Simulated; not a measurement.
Reaction (substitution at a C–C bond): `CC/C=C(\F)Cl` + `C[SiH](O)F` → `CCO[SiH](C)F` + `C=C(F)Cl`

Gas-phase electronic energies from the program, PBE0-D4/def2-TZVP geometries. CBS: MP2 limit from def2 TZ/QZ plus the TZ coupled-cluster correction, frozen cores. Functionals use def2-TZVPP. B3LYP here is the variant with VWN-RPA as its local correlation; programs differ in this. One conformer a species, not always the lowest.

CCSD(T)/CBS gives +52.5 kJ/mol.

Problem. Another level gave +49.5 kJ/mol. Which?
A. HF/def2-TZVPP
B. PBE-D4/def2-TZVPP
C. MP2/def2-TZVPP
D. B3LYP/def2-TZVPP

Solution. B. PBE-D4 49.5, B3LYP 44.6, MP2/def2-TZVPP 57.5, HF/def2-TZVPP 39.7 kJ/mol.

Largest T1 diagnostic among the species: 0.011.

In def2-TZVPP, CCSD(T) changes the Hartree–Fock value by +11.1 kJ/mol (the triples alone add +1.0 kJ/mol) and MP2 changes it by +17.9 kJ/mol.

CCSD(T)/CBS has its own doubt, a few kJ/mol and more with outer-core shells, so smaller differences from it don't rank the levels.

Wall times of runs on species here: PBE0-D4/def2-TZVP vibrational analysis (2 runs), 73 s to 1.8 min each. They ran on 2 threads (processor not recorded). Development build of the program.
